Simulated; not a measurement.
A set of 12 reactions (group exchange), with CCSD(T)/CBS values in kJ/mol:

```csv
reaction,ΔE
`O=C[SiH2][SiH3]` + `CSCF` → `FCS[SiH3]` + `C[SiH2]C=O`,-96.4
`[SiH3][SiH2][GeH2][SiH2][SiH3]` + `BOC` → `COB[SiH2][SiH3]` + `[SiH3][SiH2][GeH3]`,47.9
`BrCCBr` + BH₃ → `BCCBr` + HBr,-56.8
`[NH2][Mo](=[O])(=[O])[F]` + `N=C(F)F` → `[O]=[Mo](=[O])([F])[F]` + `N=C(N)F`,-86.8
`B[SiH]1OP1` + `CCCF` → `O1[SiH2]P1` + `BC(F)CC`,7.2
`CC[Se]C` + CH₃NH₂ → `C[Se]CN` + `CC`,-12.3
`C=CCB(Cl)Cl` + `CCC` → `CC(C)CB(Cl)Cl` + `C=C`,1.9
`ClC[SiH2]Cl` + `CC(=N)CI` → `Cl[SiH2]CI` + `CC(=N)CCl`,-3.4
`O=C[SiH2][SiH3]` + `[SiH3][SiH2][GeH3]` → `[SiH3][SiH2][SiH2][SiH2][GeH3]` + `C=O`,-37.9
`[NH2][Cd][F]` + `C=C(S)Cl` → `[F][Cd][Cl]` + `C=C(N)S`,-138.9
`[NH2][Nb](=[O])([OH])[Cl]` + CH₄ → `[CH3][Nb]([NH2])(=[O])[OH]` + HCl,172.5
`C=C(C)C(C)=O` + BH₃ → `BC(=C)C` + `CC=O`,-20.6
```

Calculated with an electronic-structure code (gas phase, PBE0-D4/def2-TZVP geometries, no zero-point term in ΔE). CCSD(T)/CBS adds triple-zeta CCSD(T) − MP2 to the extrapolated MP2 energy (def2 sets, frozen cores). This one scheme is used for every species. Functionals use def2-TZVPP. def2 core potentials past Kr. For Br, Cd, Ge, I, Mo, Nb, Se outer-core shells are correlated without core-valence functions, which leaves a few kJ/mol of doubt a bond. Scalar relativity is left out up to krypton. Each species was taken in one conformer, which may not be the lowest.

(1) Give the mean, mean absolute and largest difference (level minus CCSD(T)/CBS, kJ/mol) for: PBE-D4, PBE0-D4, ωB97X-V, ωB97M-V, PBE, HF/def2-TZVPP, SCS-MP2/def2-TZVPP, CCSD/def2-TZVPP, CCSD(T)/def2-TZVPP, HF/def2-QZVPP, MP2/def2-QZVPP, SCS-MP2/def2-QZVPP, MP2/CBS(def2), CCSD/CBS(def2). (An estimate is asked.)

The largest T1 diagnostic in the set is 0.025, for `[O]=[Mo](=[O])([F])[F]` (customary mark 0.02).

CCSD(T)/CBS is a level of theory with its own doubt, and the functionals carry their triple-zeta basis error, so these figures describe this set and don't rank the functionals.

## Answers

(1) Computed: 
```json
{"level": "PBE-D4", "mean": "1.6", "mean absolute": "7.1", "largest": "16.7"}
{"level": "PBE0-D4", "mean": "-0.4", "mean absolute": "5.1", "largest": "9.1"}
{"level": "ωB97X-V", "mean": "-1.5", "mean absolute": "3.6", "largest": "-8.2"}
{"level": "ωB97M-V", "mean": "-2.0", "mean absolute": "3.3", "largest": "-6.7"}
{"level": "PBE", "mean": "1.7", "mean absolute": "9.1", "largest": "16.5"}
{"level": "HF/def2-TZVPP", "mean": "-2.7", "mean absolute": "11.2", "largest": "-45.0"}
{"level": "SCS-MP2/def2-TZVPP", "mean": "1.6", "mean absolute": "4.2", "largest": "8.8"}
{"level": "CCSD/def2-TZVPP", "mean": "-0.4", "mean absolute": "1.9", "largest": "-4.1"}
{"level": "CCSD(T)/def2-TZVPP", "mean": "0.8", "mean absolute": "1.7", "largest": "5.3"}
{"level": "HF/def2-QZVPP", "mean": "-2.9", "mean absolute": "11.7", "largest": "-45.8"}
{"level": "MP2/def2-QZVPP", "mean": "1.0", "mean absolute": "4.2", "largest": "11.1"}
{"level": "SCS-MP2/def2-QZVPP", "mean": "1.0", "mean absolute": "4.2", "largest": "9.0"}
{"level": "MP2/CBS(def2)", "mean": "0.7", "mean absolute": "4.4", "largest": "11.8"}
{"level": "CCSD/CBS(def2)", "mean": "-1.2", "mean absolute": "2.0", "largest": "-7.1"}
```

Wall times of runs on species here (2 to 17 atoms): PBE-D4/def2-TZVPP single point (45 runs), 0.25 to 6 s each on 2 to 4 threads, plus one NVIDIA H100 GPU for 3 of the runs; CCSD(T)/def2-QZVPP single point (7 runs), 0.95 s to 4.8 min each on 2 threads, plus one NVIDIA H100 GPU for one of the runs; B97M-V/def2-TZVPP single point (37 runs), 0.7 to 17 s each on 2 to 4 threads, plus one NVIDIA H100 GPU for 3 of the runs; wB97M-V/def2-TZVPP single point (45 runs), 0.8 to 23 s each on 2 to 4 threads, plus one NVIDIA H100 GPU for 3 of the runs; MP2/def2-QZVPP single point (37 runs), 4.9 to 46 s each on 2 to 4 threads, plus one NVIDIA H100 GPU for 4 of the runs; PBE0-D4/def2-TZVP vibrational analysis (35 runs), 1.5 s to 4 min each on 2 to 4 threads, plus one NVIDIA H100 GPU for one of the runs. They ran on various AMD EPYC, Arm Neoverse and Intel Xeon processors (where recorded). Some hosts and some GPUs were shared, so the times are rough. The program was a development build.
